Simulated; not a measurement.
Consider the ligand exchange at a B–Cl bond: `ClB1CO1` + `BO` → `BOB1CO1` + HCl.

Gas-phase electronic energies from the program, PBE0-D4/def2-TZVP geometries. CCSD(T)/CBS is the MP2 limit (def2-TZVPP, def2-QZVPP) plus CCSD(T) − MP2 in def2-TZVPP, frozen cores. This one scheme is used for every species. One conformer a species, not always the lowest.

| species | MP2/CBS(def2) energy (Eh) |
| --- | --- |
| `ClB1CO1` | -598.97192 |
| `BO` | -101.77518 |
| `BOB1CO1` | -240.39645 |
| HCl | -460.35267 |

Question: Work out ΔE.

Answer: ΔE = (-240.39645) + (-460.35267) − (-598.97192) − (-101.77518) = -0.00202 Eh = -5.3 kJ/mol. CCSD(T)/CBS gives -9.9 kJ/mol.

Question: What do rigid-rotor, harmonic-oscillator terms from PBE0-D4/def2-TZVP frequencies (298.15 K, 1 bar) make of the CCSD(T)/CBS value? (Best estimate.)

Answer: The calculation gave: ΔZPE = -9.9 kJ/mol, ΔH = -16.9 kJ/mol, ΔS = -2 J/(mol·K), ΔG = -16.2 kJ/mol. Modes under 50 cm⁻¹ make the entropy rough.

Largest T1 diagnostic among the species: 0.015.

From PBE to PBE0 (25 % exact exchange), in def2-TZVPP and without D4, ΔE moves by −5.6 kJ/mol. Leaving LDA and LC-ωPBE aside and taking each functional with its dispersion term where it has one, the values, not all of them listed here, spread over 18.7 kJ/mol, from BHLYP-D4 to PBE-D4. LDA lies −5.1 kJ/mol from PBE without D4.

Wall-clock times of runs on species here (2 to 9 atoms): PBE-D4/def2-TZVPP single point (4 runs), 0.25 to 2.2 s each; PBE0-D4/def2-TZVP vibrational analysis (4 runs), 1.5 s to 1.8 min each. They ran on 2 threads of Arm Neoverse V1 or Intel Xeon at 2.6 GHz (where recorded). Some hosts were shared, and the program was a development build.
